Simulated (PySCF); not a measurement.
Th⁵⁷⁺ (thorium, charge +57) across methods

[Ar] 3d10 4s2 4p3, high-spin 4S determinant. Calculation: PySCF 2.14, in an uncontracted even-tempered set (17 s from 8.6 bohr⁻², ratio 2.5; 11 p from 11 bohr⁻², ratio 2.5; 7 d from 20 bohr⁻², ratio 2.5; 4 f from 53 bohr⁻², ratio 2.7; 4 g from 79 bohr⁻², ratio 2.7); the non-relativistic Hamiltonian (point nucleus).

| method | E (hartree) | mean ε 4s α (eV) | mean ε 4s β (eV) | mean ε 4p α (eV) | Σ⟨r²⟩ (bohr²) | ⟨S²⟩ |
| --- | --- | --- | --- | --- | --- | --- |
| MN15 | -21773.30 | -3607.1 | -3589.4 | -3510.0 | 1.149 | 3.750 |
| PBE | -21769.50 | -3603.2 | -3585.4 | -3496.3 | 1.149 | 3.750 |
| r2SCAN | -21770.26 | -3609.3 | -3583.7 | -3499.0 | 1.150 | 3.750 |
| LDA | -21758.97 | -3602.0 | -3586.0 | -3496.1 | 1.149 | 3.750 |
| PBE0 | -21769.82 | -3616.6 | -3591.3 | -3505.1 | 1.149 | 3.750 |
| revPBE | -21770.00 | -3603.4 | -3584.5 | -3496.4 | 1.149 | 3.750 |
| UHF | -21768.89275 | -3655.2 | -3607.0 | -3529.7 | 1.150 | 3.750 |

A non-relativistic calculation at this Z misses sizeable relativistic shifts. Spin-orbit coupling, which splits the p, d and f shells strongly at this Z, is absent. Spin-orbit coupling is strong in this species (close to jj coupling), so the high-spin LS determinant is a model state, not a physical level.
